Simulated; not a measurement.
Reaction (formal exchange of groups at a C–N bond): `C=C(N)N` + `[SiH3][SiH3]` → `C=C(N)[SiH2][SiH3]` + NH₃

Computed with an electronic-structure code on PBE0-D4/def2-TZVP structures; ΔE is electronic, products minus reactants. CBS: MP2 limit from def2 TZ/QZ plus the TZ coupled-cluster correction, frozen cores. This one scheme is used for every species. DFT in def2-TZVPP. One conformer a species, not always the lowest.

```csv
level,ΔE (kJ/mol)
PBE-D4,-21.6
PBE0-D4,-19.1
ωB97X-V,-17.1
B2PLYP,-18.6
r2SCAN0,-14.9
HF/def2-SVP,9.5
HF/def2-QZVPP,-3.8
MP2/def2-QZVPP,-30.1
```

What does CCSD(T)/CBS give? (Estimate.)

The calculation gave: -28.4 kJ/mol. The listed levels differ from it by 6.8, 9.3, 11.3, 9.8, 13.5, 37.9, 24.6, -1.7 kJ/mol.

Largest T1 diagnostic among the species: 0.013.

In def2-TZVPP, CCSD(T) changes the Hartree–Fock value by −21.6 kJ/mol (the triples alone add −3.4 kJ/mol) and MP2 changes it by −24.6 kJ/mol. The D4 term adds −9.1 kJ/mol with B3LYP and −5.4 kJ/mol with PBE0; it sums over pairs of atoms, weighted by their polarisabilities, and B3LYP, whose exchange is more repulsive, gets the larger term.

B3LYP here is the variant with VWN-RPA as its local correlation; programs differ in this.

CCSD(T)/CBS has its own doubt, a few kJ/mol and more with outer-core shells, so smaller differences from it don't rank the levels.

Wall times of runs on species here (4 to 14 atoms): CCSD(T)/def2-SVP single point (4 runs), 0.51 to 6.5 s each; PBE0-D4/def2-TZVP vibrational analysis (4 runs), 7.5 s to 3.7 min each. They ran on 2 to 4 threads of various AMD EPYC, Arm Neoverse and Intel Xeon processors (where recorded). Some hosts were shared, and the program was a development build.
